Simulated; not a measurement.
`[OH][InH][F]`. Total charge 0; spin multiplicity 1. In: def2 effective core potential.

Question: What are the harmonic wavenumbers in cm⁻¹ at PBE0-D4/def2-TZVP (finite differences of forces, unscaled)? (Best estimate.)

Answer: The calculation gave: 151, 308, 403, 412, 600, 623, 808, 1901, 3893.

Question: Is this a minimum?

Answer: Yes, all 9 modes are real.

Question: Give the ideal-gas thermochemistry at 298.15 K and 1 bar (rigid rotor, harmonic oscillator; point group Cs, symmetry number 1).

Answer: Zero-point energy 54.4 kJ/mol; H(298) − E = 69.7 kJ/mol; entropy 303.7 J/(mol·K), of which translation 171.5, rotation 103.0, vibration 29.2; G(298) − E = -20.8 kJ/mol.

Question: Rotational constants (cm⁻¹)?

Answer: 0.4146, 0.1839, 0.1274.

Wall times of runs on this molecule (5 atoms): PBE0-D4/def2-TZVP relaxation, 12 s; PBE0-D4/def2-TZVP vibrational analysis, 27 s. They ran on 2 threads (processor not recorded). The program was a development build.
